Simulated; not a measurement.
The structure below was handed to an optimiser as a first guess. MoS2, start arrangement: planar ring, atoms in the order S-Mo-S.

```xyz
3

S      1.4182     0.0000     0.0000
Mo    -0.7091     1.2282     0.0000
S     -0.7091    -1.2282     0.0000
```
Charge 0, spin multiplicity 1.

Problem. What does the optimisation end at, by PBE/def2-TZVP with def2 ECPs, restricted?

Solution. After 7 energy evaluations the energy has fallen by 27.5 kcal/mol and the network of the start is kept, and the end is planar, 3 bonds (1 Mo with 2 neighbours, 2 S with 2 neighbours). The end point (C2v): first-order saddle, 100i cm⁻¹. The lowest imaginary mode moves mainly S1, S3. The symmetry of the start probably held the run here.
Pushed off the saddle, the structure relaxes by a further 0.05 kcal/mol and now the bonds are those of the previous point: planar, 3 bonds (1 Mo with 2 neighbours, 2 S with 2 neighbours) (now against before: Mo–S 2.15/2.29 against 2.22 Å). The end point (Cs): minimum.

Final geometry:
```xyz
3

S      1.3072    -0.0906     0.0000
Mo    -0.6127     1.1529     0.0000
S     -0.5866    -1.0000     0.0000
```

Another start of this set ends 56.4 kcal/mol lower at this level (a bent chain S–Mo–S; C2v). Spin–orbit coupling is left out, which matters for heavy atoms. The multiplicity was held at 1; other spin states were not compared, and one may lie lower. Bonds are judged by distance (1.2 times the sum of covalent radii, 1.32 for bridging hydrogen, 1.5 where pieces are held stiffly; atoms across a flat four-ring of two O, N, S or halogen bridges, and doubly bridged s-block atoms, are not joined).
